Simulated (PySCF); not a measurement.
Predicted microwave data (PBE0-D3(BJ)/def2-SVP geometry optimisation, gas phase in PySCF 2.14.0) for one isomer of C3H12Si2:

```
Rotational constants : A = 5932, B = 1370, C = 1188 MHz
Dipole components    : |μa| = 0.05 D, |μb| = 0.18 D, |μc| = 0.00 D
Inertial defect      : -28.57 u·Å²
κ                    : -0.92
```

Question: Which structure is it? (One computed conformer of each.)
A. `[CH3:1][SiH2:2][CH2:3][CH2:4][SiH3:5]` with C1–Si2–C3–C4 180°, Si2–C3–C4–Si5 180°
B. Si(SiH3)Me3 (`C[Si](C)(C)[SiH3]`)
C. `[CH3:1][CH2:2][CH2:3][SiH2:4][SiH3:5]` with C1–C2–C3–Si4 180°, C2–C3–Si4–Si5 62°
D. `[CH3:1][CH:2]([CH3:3])[SiH2:4][SiH3:5]` with C1–C2–Si4–Si5 -67°
E. `[CH3:1][C@H:2]([SiH3:3])[CH2:4][SiH3:5]` with C1–C2–C4–Si5 -61°

Answer: E. It is C[C@H]([SiH3])C[SiH3], a near-prolate asymmetric top, point group C1. The candidates at the same level (rigid rotor, commonest isotopes):

```
               SMILES  A (MHz)  B (MHz)  C (MHz)  μa (D)  μb (D)  μc (D)  Δ (u·Å²)  point group                        rotor
C[C@H]([SiH3])C[SiH3]     5932     1370     1188    0.05    0.18    0.00    -28.57           C1  near-prolate asymmetric top
    CC(C)[SiH2][SiH3]     3943     1634     1590    1.07    0.14    0.01   -119.56            –                            –
    C[Si](C)(C)[SiH3]     3014     1893     1892    1.34    0.00    0.00   -167.45     near C3v                            –
      CCC[SiH2][SiH3]     4979     1286     1098    1.03    0.05    0.16    -33.96           C1  near-prolate asymmetric top
      C[SiH2]CC[SiH3]    10499    954.0    907.9    0.75    0.42    0.00    -21.25           Cs  near-prolate asymmetric top
```

`CCC[SiH2][SiH3]` has A 16 % too low; `C[Si](C)(C)[SiH3]` has C 59 % too high; `CC(C)[SiH2][SiH3]` has C 34 % too high; `C[SiH2]CC[SiH3]` has A 77 % too high. No structure here is proved a minimum.

Time and hardware: 5 timed runs behind this (PBE0-D3(BJ)/def2-SVP geometry optimisation; inputs of 17 atoms) needed 35 s to 2.2 min of wall time each (median 73 s), on one thread of Intel Xeon Platinum 8259CL or Intel Xeon at 2.5 GHz (where recorded). Some hosts were shared with other jobs.
